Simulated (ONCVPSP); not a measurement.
# Building the ONCV potential for Hf (Z = 72) (PBEsol, scalar-relativistic).

- Element: Hf
- Generator: ONCVPSP 4.0.1
- Type: optimised norm-conserving Vanderbilt (ONCV)
- Functional: PBEsol
- Relativity: scalar-relativistic
- Frozen core: [Xe] 4f14
- Valence charge: 4
- Reference configuration: 5d2 6s2
- Partial waves: 6s: rc 2.20 bohr, ncon 4, nbas 7, qcut 3.6 1/bohr, 2 projectors, debl 2.6 Ha; p scattering state at 0.1 Ha: rc 2.10 bohr, ncon 3, nbas 7, qcut 3.2 1/bohr, 3 projectors, debl 2.8 Ha; 5d: rc 2.65 bohr, ncon 4, nbas 8, qcut 6.9 1/bohr, 2 projectors, debl 1 Ha
- Local potential: polynomial inside 1.65 bohr (lpopt 5, dvloc0 0 Ha)
- Core correction: Teter function, fcfact 3.75, rcfact 1.6

All-electron outer shells of the reference configuration (PBEsol, scalar-relativistic, ld1.x):

| shell | level (eV) | outermost node (bohr) | outermost maximum (bohr) |
| --- | --- | --- | --- |
| 4f | -16.86 | – | 0.45 |
| 6s | -5.13 | 1.37 | 2.89 |
| 5d | -2.71 | 0.67 | 1.69 |

(1) Does the generator finish with these settings?

## Answers

(1) No. ONCVPSP 4.0.1 stopped with "optimize: ERROR ps0norm > uunorm, code will stop": the continuity conditions at rc already need more norm inside rc than the all-electron wave has, so norm conservation cannot be met. It happened in the s channel.

Run time: the ONCVPSP run behind this lasted 0.54 s of wall time on one thread (processor not recorded).
